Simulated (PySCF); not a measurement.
How methods differ on the ionisation energy of Fm⁷⁵⁺

Fm⁷⁵⁺ [Ar] 3d7 [3d3/2^4 3d5/2^3, M_J = 9/2] → Fm⁷⁶⁺ [Ar] 3d6 [3d3/2^4 3d5/2^2, M_J = 4], as a difference of total energies. Calculation: PySCF 2.14, in an uncontracted even-tempered set (15 s from 29 bohr⁻², ratio 2.8; 13 p from 38 bohr⁻², ratio 2.8; 8 d from 38 bohr⁻², ratio 2.8; 3 f from 130 bohr⁻², ratio 3); the two-component X2C-1e Hamiltonian. Correlated levels: [Ne] frozen; the 70 highest virtual spinors dropped. "Screened" scales the spin-orbit matrix elements by Boettger's factors to mimic the two-electron term; Breit and QED terms are absent.

| method | ionisation energy (eV) |
| --- | --- |
| GHF (spin-free) | 9881.5 |
| GMP2 (spin-free) | 9882.5 |
| GHF (screened spin-orbit) | 9777.5 |
| GMP2 (screened spin-orbit) | 9777.6 |

Breit and QED terms and the two-electron picture change are absent.

The spin-free rows relax to the high-spin LS determinant and lack the spin-orbit shift.

The labels give the starting determinants; with spin-orbit coupling the two ends relaxed to ⟨J²⟩ = 24.75, ⟨L²⟩ = 16.87, ⟨S²⟩ = 2.55 and ⟨J²⟩ = 20.00, ⟨L²⟩ = 14.15, ⟨S²⟩ = 2.78.

For comparison: 9770 ± 100 eV (theoretical estimate listed by NIST; NIST Atomic Spectra Database, ionization energies).
